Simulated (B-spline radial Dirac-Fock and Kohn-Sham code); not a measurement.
## Internal conversion coefficients of Lv at 1400 keV

Z = 116 (livermorium), transition energy 1400 keV. Level of theory: a Dirac-Hartree-Slater potential of the neutral atom with a Latter tail (no hole, which puts coefficients of high multipoles low close above an edge), finite nucleus with surface currents; a radial B-spline solver. Subshells that would emit electrons below 1 keV are left out, and so is internal pair formation.

Input of the calculation (task.json; shells as n, l, electrons):

```json
{"items": [{
  "Z": 116,
  "q": 0,
  "cfg": [[1, 0, 2], [2, 0, 2], [2, 1, 6], [3, 0, 2], [3, 1, 6], [3, 2, 10], [4, 0, 2], [4, 1, 6], [4, 2, 10], [4, 3, 14], [5, 0, 2], [5, 1, 6], [5, 2, 10], [5, 3, 14], [6, 0, 2], [6, 1, 6], [6, 2, 10], [7, 0, 2], [7, 1, 4]],
  "A": 293,
  "rrms": 6.1226,
  "do": "conversion",
  "gamma": [1400.0],
  "edges": {"K": 211713.98, "L1": 43926.8, "L2": 43056.06, "L3": 29621.98, "M1": 11917.23, "M2": 11438.53, "M3": 8162.5, "M4": 7357.56, "M5": 6823.76, "N1": 3491.41, "N2": 3244.65, "N3": 2295.97, "N4": 1899.32, "N5": 1751.93, "N6": 1231.78, "N7": 1187.6, "O1": 953.02, "O2": 838.08, "O3": 557.7, "O4": 386.5, "O5": 347.62, "O6": 141.98, "O7": 133.03, "P1": 198.6, "P2": 154.01, "P3": 88.55}
}]}
```

Run with: `python xray2_run.py task.json out`

| subshell | electron energy (keV) | E1 | E2 | M1 | M3 | M5 |
| --- | --- | --- | --- | --- | --- | --- |
| K | 1188.29 | 0.00440 | 0.0172 | 0.0921 | 0.229 | 0.382 |
| L1 | 1356.07 | 0.000789 | 0.00414 | 0.0205 | 0.0713 | 0.173 |
| L2 | 1356.94 | 0.000196 | 0.00282 | 0.00546 | 0.0242 | 0.0813 |
| L3 | 1370.38 | 2.82e-05 | 0.000116 | 2.86e-05 | 0.00197 | 0.0231 |
| M1 | 1388.08 | 0.000189 | 0.00105 | 0.00510 | 0.0189 | 0.0490 |
| M2 | 1388.56 | 5.32e-05 | 0.000797 | 0.00152 | 0.00709 | 0.0249 |
| M3 | 1391.84 | 8.55e-06 | 3.68e-05 | 8.79e-06 | 0.000662 | 0.00816 |
| M4 | 1392.64 | 1.00e-07 | 6.57e-07 | 1.19e-07 | 1.60e-05 | 0.000264 |
| M5 | 1393.18 | 1.54e-07 | 2.85e-07 | 1.36e-07 | 7.14e-07 | 4.81e-05 |
| N1 | 1396.51 | 5.56e-05 | 0.000313 | 0.00151 | 0.00568 | 0.0150 |
| N2 | 1396.76 | 1.58e-05 | 0.000239 | 0.000454 | 0.00214 | 0.00760 |
| N3 | 1397.70 | 2.62e-06 | 1.14e-05 | 2.70e-06 | 0.000208 | 0.00260 |
| N4 | 1398.10 | 3.68e-08 | 2.43e-07 | 4.38e-08 | 5.99e-06 | 9.95e-05 |
| N5 | 1398.25 | 5.62e-08 | 1.04e-07 | 4.96e-08 | 2.65e-07 | 1.84e-05 |
| N6 | 1398.77 | 7.99e-11 | 2.00e-10 | 6.51e-11 | 9.61e-10 | 8.65e-08 |
| N7 | 1398.81 | 2.53e-10 | 4.02e-10 | 2.32e-10 | 5.51e-10 | 7.11e-09 |
| total |  | 0.00577 | 0.0270 | 0.127 | 0.365 | 0.777 |

Q: For a pure E2 transition, what fraction of decays emits a photon?

A: 1/(1 + α) = 0.974 with the total α = 0.0270; the total includes the outer subshells that are not listed, and pair formation is not counted.
